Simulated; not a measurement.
One change: `[CH3][AlH][CH2][SiH2]F` becomes `F[SiH2][CH2][AlH2]`.

PBE0-D4/def2-TZVP geometries, multiplicity 1. Each molecule was computed in one conformer, which needn't be the lowest.

```
                                      property  `[CH3][AlH][CH2][SiH2]F`
           HOMO energy (B3LYP/def2-TZVPP) / eV                     -7.91
           LUMO energy (B3LYP/def2-TZVPP) / eV                     -1.51
size of the dipole moment (PBE/def2-TZVPP) / D                      1.90
           HOMO–LUMO gap (PBE/def2-TZVPP) / eV                      4.80
            HOMO energy (PBE0/def2-TZVPP) / eV                     -8.15
          HOMO–LUMO gap (PBE0/def2-TZVPP) / eV                      6.85
```

(1) What does the change do to each property? (Best estimate.)

Answers

(1) The calculation gave: 
```csv
property,`F[SiH2][CH2][AlH2]`,shift
HOMO energy (B3LYP/def2-TZVPP) / eV,-8.26,-0.35
LUMO energy (B3LYP/def2-TZVPP) / eV,-1.94,-0.43
size of the dipole moment (PBE/def2-TZVPP) / D,1.36,-0.54
HOMO–LUMO gap (PBE/def2-TZVPP) / eV,4.72,-0.08
HOMO energy (PBE0/def2-TZVPP) / eV,-8.49,-0.34
HOMO–LUMO gap (PBE0/def2-TZVPP) / eV,6.77,-0.08
```

With PBE0 the HOMO falls by 0.34 eV and the LUMO falls by 0.43 eV, so the gap narrows by about 0.09 eV. PBE moves the HOMO by -0.35 eV and ωB97M-V by -0.32 eV. Dipoles are sizes alone; their direction can turn.

B3LYP here is the variant with VWN-RPA as its local correlation; programs differ in this.

Positive LUMOs are unbound, so they and the gaps depend on the basis.

Wall-clock times of runs on species here (10 to 13 atoms): PBE0-D4/def2-TZVPP single point (2 runs), 4.2 to 4.3 s each on 2 to 4 threads; B97M-V/def2-TZVPP single point, 13 s on 2 threads; wB97M-V/def2-TZVPP single point (2 runs), 17 to 18 s each on 2 to 4 threads; PBE0-D4/def2-TZVP relaxation (2 runs), 46 to 76 s each on 2 to 4 threads; PBE0-D4/def2-TZVP vibrational analysis, 2.9 min on 2 threads. The processor was Arm Neoverse V1. The hosts were shared with other jobs. The program was a development build.
